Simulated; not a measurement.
Total energies of C2H4CuNS (`CC#[N+][Cu-][SH]`).

```xyz
9

C    -1.761    0.812   -1.236
C    -0.606    0.349   -0.505
N     0.312   -0.018    0.075
Cu    1.800   -0.605    1.013
S     3.542   -1.242    2.057
H    -2.219    1.652   -0.713
H    -1.461    1.133   -2.235
H    -2.491    0.005   -1.325
H     2.883   -2.086    2.870
```

Charge 0, multiplicity 1. For Cu the d shell is correlated and the shells below it are frozen. Scalar relativity is left out up to krypton. The structure was optimised at the PBE0-D4/def2-TZVP level. It is one conformer, not always the lowest. Basis def2-TZVPP.

RPA on PBE orbitals: Hartree–Fock energy of these orbitals -2168.98869 Eh, correlation -1.77955 Eh (frozen core).

```tsv
functional	energy without D4 (Eh)	D4 term (kJ/mol)
LDA (SPW92)	-2166.91031	–
PBE	-2171.63143	-17.1
revPBE	-2172.00376	-50.9
BLYP	-2172.26431	-37.3
r2SCAN	-2172.09416	-4.3
B97M-V	-2171.76269	–
PBE0	-2171.65988	-14.5
r2SCAN0	-2172.01067	-5.1
HSE06 (plane-wave form)	-2171.64221	-13.6
BHLYP	-2172.05429	-22.1
CAM-B3LYP	-2172.25355	-14.9
LC-ωPBE	-2171.78831	–
ωB97X-V	-2171.93981	–
ωB97M-V	-2172.03804	–
```

Problem. Give the same for B3LYP, r2SCANh, B2PLYP, PBE-QIDH. (Estimate.)

Solution. The calculation gave: 
```tsv
functional	energy without D4 (Eh)	D4 term (kJ/mol)
B3LYP	-2172.28002	-27.6
r2SCANh	-2172.05958	-4.6
B2PLYP	-2171.69620	–
PBE-QIDH	-2171.29922	–
```

B3LYP takes the VWN-RPA correlation (the form of Gaussian; ORCA's B3LYP/G). HSE06 is the plane-wave form, built on full-range PBE exchange. The double hybrids freeze the cores in their second-order part.

LC-ωPBE has ω = 0.4 bohr⁻¹.

Wall times of runs on this molecule (9 atoms): LC-wPBE/def2-TZVPP single point, 1.5 s; PBE0-D4/def2-TZVPP single point, 1.8 s; B97M-V/def2-TZVPP single point, 3.9 s; wB97M-V/def2-TZVPP single point, 5.5 s; PBE0-D4/def2-TZVP relaxation, 16 s; PBE0-D4/def2-TZVP vibrational analysis, 71 s. They ran on 4 threads of AMD EPYC 9R45. The hosts were shared, and the program was a development build.
